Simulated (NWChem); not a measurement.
```tsv
	SMILES	formula	geometry optimised at
A	[NH2][Sn]([F])([F])[F]	SnNH2F3	PBE-D3(BJ)/def2-SVP
B	[SeH][Te][SeH]	H2TeSe2	PBE-D3(BJ)/def2-SVP
C	[F][In]([Cl])[Cl]	InCl2F	PBE-D3(BJ)/def2-SVP
D	[CH3][In]([OH])[F]	CH4FInO	PBE0/def2-SVP
```

Q: Rank by vertical ionisation energy (ΔSCF), lowest first, as NWChem gives it at M06-2X/def2-SVP; def2 core potentials past Kr. Flexible species stand in one conformer each, which need not be the lowest.

A: B (8.66 eV), D (11.06 eV), A (11.66 eV), C (12.09 eV)
